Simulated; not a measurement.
Reactions of C$_{2}$H$_{7}$FSi$_{2}$, SMILES `FC1C[SiH]1[SiH3]`.

Computed with an electronic-structure code on PBE0-D4/def2-TZVP structures; ΔE is electronic, products minus reactants. CCSD(T)/CBS is the MP2 limit (def2-TZVPP, def2-QZVPP) plus CCSD(T) − MP2 in def2-TZVPP, frozen cores. For Br, Ge outer-core shells are correlated without core-valence functions, which leaves a few kJ/mol of doubt a bond. Scalar relativity is left out up to krypton. One conformer a species, not always the lowest.

Task: Order these by ΔE at CCSD(T)/CBS, lowest first. (An estimate is asked.)
A. `F[C@H]1C[Si@H]1[SiH3]` + `[CH3][AlH][S][SiH3]` → `[SiH3][CH2][AlH][S][SiH3]` + `FC1C[SiH2]1`
B. `F[C@H]1C[Si@H]1[SiH3]` + `B[O][AlH][CH3]` → `B[Si@@H]1C[C@H]1F` + `[CH3][AlH][O][SiH3]`
C. `F[C@H]1C[Si@H]1[SiH3]` + `O[SiH](Cl)[GeH3]` → `O[SiH]([SiH3])[GeH3]` + `F[C@H]1C[Si@@H]1Cl`
D. `F[C@H]1C[Si@H]1[SiH3]` + `O[SiH](Br)O[SiH3]` → `[SiH3]O[SiH](Br)O[SiH3]` + `FC1C[SiH2]1`
E. `F[C@H]1C[Si@H]1[SiH3]` + `O=C([SiH3])S` → `O=C([SiH3])S[SiH3]` + `FC1C[SiH2]1`

Result: D (-92.3 kJ/mol), E (-49.0 kJ/mol), A (+2.5 kJ/mol), C (+32.4 kJ/mol), B (+45.8 kJ/mol).

Largest T1 diagnostic: 0.017, for `O=C([SiH3])S`.

Wall times of runs on species here: PBE0-D4/def2-TZVP vibrational analysis (6 runs), 2 to 5.4 min each. They ran on 2 to 4 threads of AMD EPYC 7B13 or Arm Neoverse V1 (where recorded). Some shared hosts; development build.
